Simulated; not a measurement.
A nudged elastic band was laid between two geometries of ClGaH2 + H4Si (9 atoms, charge 0, multiplicity 1).

Method: RKS PBE0-D4/def2-SVP.

```json
{
 "movable images": "5",
 "climbing image": "yes",
 "spring": "5.0 eV/Å²",
 "optimiser": "quadratic models (default)",
 "start path": "through a guess of the saddle point",
 "force threshold": "0.05 eV/Å",
 "iteration limit": "60",
 "end points": "relaxed"
}
```

Image 0:

```xyz
9
Properties=species:S:1:pos:R:3
Ga 0.003 0.361 0.168
H 0.063 1.186 1.491
H 1.109 0.098 -0.902
Cl -2.014 -0.194 -0.465
Si -0.314 -2.767 1.085
H -0.457 -3.111 -0.353
H 0.614 -3.717 1.768
H -1.616 -2.676 1.795
H 0.367 -1.413 1.191
```

Image 6:

```xyz
9
Properties=species:S:1:pos:R:3
Ga -0.112 -0.673 -0.249
H 0.435 0.611 1.803
H 1.150 0.140 -0.697
Cl -1.988 0.274 -0.799
Si -0.350 -2.845 0.750
H -0.807 -3.820 -0.288
H 0.942 -3.330 1.326
H -1.372 -2.795 1.840
H -0.146 0.204 2.092
```

(1) Which bonds break or form, and what moves?

(2) What energy profile does the band end with?

(3) What is the geometry of the highest image?

Answers

(1) Bonds broken: Ga1–H2, Si5–H9. Bonds formed: Ga1–Si5, H2–H9. ClGaH2 + H4Si becomes ClGaH4Si + H2.

(2) It converged. The highest image is number 3 of 0 to 6, 35.0 kcal/mol above the first end and 32.2 kcal/mol above the last; the last end lies 2.9 kcal/mol above the first. Neighbouring images differ by up to 1.2 eV, so the band resolves the path poorly. A vibrational analysis at the climbing image gives one clearly imaginary mode, 1278i cm⁻¹: a first-order saddle point. The orbitals stay closed-shell, which can raise the energy where a bond breaks towards radicals; this wasn't checked here.

```json
{"image": "0", "path coordinate (Å)": "0.00", "energy (kcal/mol)": "0.0", "Ga1–H2 (Å)": "1.56", "Si5–H9 (Å)": "1.52", "Ga1–Si5 (Å)": "3.28"}
{"image": "1", "path coordinate (Å)": "0.76", "energy (kcal/mol)": "0.6", "Ga1–H2 (Å)": "1.56", "Si5–H9 (Å)": "1.51", "Ga1–Si5 (Å)": "3.28"}
{"image": "2", "path coordinate (Å)": "1.52", "energy (kcal/mol)": "6.6", "Ga1–H2 (Å)": "1.56", "Si5–H9 (Å)": "1.53", "Ga1–Si5 (Å)": "3.03"}
{"image": "3", "path coordinate (Å)": "2.28", "energy (kcal/mol)": "35.0", "Ga1–H2 (Å)": "1.71", "Si5–H9 (Å)": "1.94", "Ga1–Si5 (Å)": "2.61"}
{"image": "4", "path coordinate (Å)": "2.85", "energy (kcal/mol)": "13.2", "Ga1–H2 (Å)": "2.03", "Si5–H9 (Å)": "2.41", "Ga1–Si5 (Å)": "2.42"}
{"image": "5", "path coordinate (Å)": "3.43", "energy (kcal/mol)": "3.9", "Ga1–H2 (Å)": "2.33", "Si5–H9 (Å)": "2.87", "Ga1–Si5 (Å)": "2.40"}
{"image": "6", "path coordinate (Å)": "4.00", "energy (kcal/mol)": "2.9", "Ga1–H2 (Å)": "2.48", "Si5–H9 (Å)": "3.34", "Ga1–Si5 (Å)": "2.40"}
```

(3) 
```xyz
9
Properties=species:S:1:pos:R:3:forces:R:3
Ga -0.063 -0.192 -0.025 -0.04 -0.02 0.04
H 0.040 0.407 1.577 0.00 -0.01 0.01
H 1.294 -0.103 -0.745 0.02 0.00 -0.02
Cl -2.043 0.253 -0.750 0.01 -0.01 0.00
Si -0.293 -2.592 0.987 -0.01 0.01 0.02
H -0.771 -3.248 -0.269 0.00 0.01 0.00
H 1.015 -3.189 1.396 0.00 0.01 0.00
H -1.309 -2.827 2.058 0.00 0.00 -0.01
H -0.116 -0.744 1.549 0.01 0.00 -0.03
```

Run time: 120 s on 2 threads of Intel(R) Xeon(R) Platinum 8375C CPU @ 2.90GHz (Ice Lake) (shared host), peak memory 0.25 GiB.
